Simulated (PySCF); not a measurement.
**Electron correlation in Cm⁵⁶⁺ (curium, charge +56)**

Starting occupation: [Kr] 4d4, 4d3/2 with m_j = -3/2, -1/2, +1/2, +3/2. Calculation: PySCF 2.14, in an even-tempered Gaussian basis (16 s from 9.2 bohr⁻², ratio 2.8; 14 p from 12 bohr⁻², ratio 2.8; 9 d from 12 bohr⁻², ratio 2.8; 3 f from 46 bohr⁻², ratio 3); X2C-1e with screened-nucleus spin-orbit coupling, Gaussian nucleus. Frozen: [Ar] 3d10; 12 electrons correlated; the 90 highest virtual spinors left out.

MP2 pair energies summed by pair of shells (mhartree):

| pair | energy | share (%) |
| --- | --- | --- |
| 4p3/2-4p3/2 | -104.41 | 33.0 |
| 4d3/2-4p3/2 | -82.01 | 25.9 |
| 4d3/2-4d3/2 | -42.51 | 13.4 |
| 4d3/2-4s1/2 | -19.55 | 6.2 |
| 4p1/2-4p3/2 | -16.70 | 5.3 |
| 4p3/2-4s1/2 | -15.86 | 5.0 |
| 4d3/2-4p1/2 | -14.75 | 4.7 |
| 4p1/2-4s1/2 | -8.39 | 2.6 |
| 4s1/2-4s1/2 | -6.97 | 2.2 |
| 4p1/2-4p1/2 | -5.71 | 1.8 |

Total MP2 correlation energy: -316.87 mhartree.

At this charge the one-electron X2C treatment keeps the bare 1/r₁₂, with no two-electron picture change or Breit term. The effect here is smaller than on the frozen 1s shell.

Cost: the PySCF run behind this needed 0.42 s (wall time) on one thread of AMD EPYC 7R13. The host was shared with other jobs, which can slow a run. Work shared with other runs, such as the integrals, isn't counted.
